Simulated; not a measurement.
`[GeH3][SiH2][GeH2][GeH3]`. The species carries charge 0 and has multiplicity 1.

```
atom   x (Å)   y (Å)   z (Å)
 Ge1  -2.104   0.972   0.616
 Si2  -0.570  -0.654   1.429
 Ge3   0.837  -1.383  -0.345
 Ge4   1.906   0.524  -1.393
  H5  -2.915   0.398  -0.557
  H6  -3.084   1.422   1.714
  H7  -1.337   2.207   0.112
  H8  -1.313  -1.803   2.017
  H9   0.270  -0.045   2.497
 H10  -0.008  -2.123  -1.400
 H11   1.910  -2.359   0.171
 H12   0.840   1.441  -2.015
 H13   2.876   0.075  -2.499
 H14   2.691   1.330  -0.345
```

(1) List the harmonic frequencies (cm⁻¹, unscaled) at PBE0-D4/def2-TZVP. (Best estimate.)

(2) Is this a minimum?

(3) Give the ideal-gas thermochemistry at 298.15 K and 1 bar (rigid rotor, harmonic oscillator; point group C1, symmetry number 1).

(4) And at 400, 500, 600, 800 and 1000 K?

## Answers

(1) The program gave: 18, 55, 64, 91, 99, 260, 295, 322, 338, 389, 422, 437, 481, 513, 615, 637, 670, 718, 800, 804, 858, 882, 882, 883, 884, 920, 2125, 2134, 2141, 2144, 2149, 2150, 2155, 2156, 2205, 2217.

(2) Yes, all 36 modes are real.

(3) Zero-point energy 208.8 kJ/mol; H(298) − E = 239.9 kJ/mol; entropy 455.8 J/(mol·K), of which translation 178.0, rotation 130.0, vibration 147.7; G(298) − E = 104.0 kJ/mol. Modes under 100 cm⁻¹ are hindered rotations or soft bends, so the harmonic entropy is rough.

(4) 
```csv
T (K),H − E (kJ/mol),S (J/mol/K),G − E (kJ/mol)
400,258.2,508.4,54.8
500,278.6,553.8,1.7
600,300.9,594.4,-55.8
800,349.9,664.8,-181.9
1000,403.5,724.5,-321.0
```

Wall-clock times of runs on this molecule (14 atoms): PBE0-D4/def2-TZVP relaxation, 9.5 s; PBE0-D4/def2-TZVP vibrational analysis, 5.2 min. They ran on one NVIDIA H100 GPU, with 3 threads (processor not recorded). Some GPUs were shared, so the times are rough. The program was a development build.
